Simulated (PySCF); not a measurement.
Work out the structure from these simulated measurements.

Formula: CH13NSi4.

* 1H NMR: chemical shifts (computed TMS as zero) by class: 4.94 (2 H), 4.79 (6 H), 4.00 (3 H), 0.39 (2 H) ppm [GIAO PBE0/pcSseg-1]
* NMR, other nuclei: isotropic shieldings of nuclei other than C and H, by class: 279 (1 N), 375 (1 Si), 397 (2 Si), 428 (1 Si) ppm [GIAO PBE0/pcSseg-1]
* Dipole: 0.67 D [wB97X-D/def2-SVPD]
* Triplet: lowest triplet excitation (Tamm–Dancoff): 6.05 eV [TDA wB97X-D/def2-SVPD]
* Rotational structure: rotational constants A, B, C: 2.742, 0.682, 0.563 GHz [GFN2-xTB]
* 13C NMR: chemical shifts (computed TMS as zero) by class: -9.6 (1 C) ppm [GIAO PBE0/pcSseg-1]
* Polarisability: 123.1 au [wB97X-D/def2-SVPD]

Gas-phase values; electronic properties from PySCF, density fitting. Levels stand in brackets. The structure is a single GFN2-xTB conformer in the gas phase; no vibrational or solvent corrections. NMR values are class means; diastereotopic atoms form classes of their own.

Task: Give a SMILES that accounts for the data.

Result: Numbering: `[SiH3:1][CH2:2][SiH2:3][N:4]([SiH3:5])[SiH3:6]`. Its formula, CH13NSi4, gives 0 degrees of unsaturation, so no ring and no π bond. The one carbon: sp3 carbon bound to silicon [C2] (-9.6 ppm). Hydrogen classes from least to most shielded: 2 H on an SiH2 silicon, Si3 (4.94 ppm), 6 H on 2 SiH3 silicons, Si5/Si6 (4.79 ppm), 3 H on an SiH3 silicon, Si1 (4.00 ppm), 2 H on an sp3 carbon bound to silicon, C2 (0.39 ppm). The other shieldings belong to: 279 ppm, nitrogen bridging silicon atoms [N4]; 375 ppm, SiH2 silicon [Si3]; 397 ppm, SiH3 silicon [Si5/Si6]; 428 ppm, SiH3 silicon [Si1]. The optimised geometry has point group C1 and is an asymmetric top. Structure: `[SiH3]C[SiH2]N([SiH3])[SiH3]`. Computed isomers that give other values at the same levels: `C[SiH2][Si@H]([SiH3])N[SiH3]` (1H chemical shifts (computed TMS as zero) by class: 5.49 (1 H), 4.68 (3 H), 4.04 (1 H), 4.01 (1 H), 3.60 (3 H), 0.27 (3 H), -1.01 (1 H) ppm); `CN[Si@H]([SiH3])[SiH2][SiH3]` (13C chemical shifts (computed TMS as zero) by class: 35.8 (1 C) ppm); `N[Si]([SiH3])([SiH3])C[SiH3]` (13C chemical shifts (computed TMS as zero) by class: -1.3 (1 C) ppm). The assignments are read from this structure; whether some other isomer fits the data as well wasn't checked.

The values belong to the conformer `[SiH3:1][CH2:2][SiH2:3][N:4]([SiH3:5])[SiH3:6]`: Si1–C2–Si3–N4 -178°, C2–Si3–N4–Si5 -169°.

Wall times with 19 atoms in the input: PBE0/pcSseg-1 NMR shielding (4 runs), 23 to 58 s each; TDDFT wB97X-D/def2-SVPD, 92 s. They ran on one thread of various AMD EPYC and Arm Neoverse processors (where recorded). This isn't a like-for-like benchmark. Some hosts were shared with other jobs.
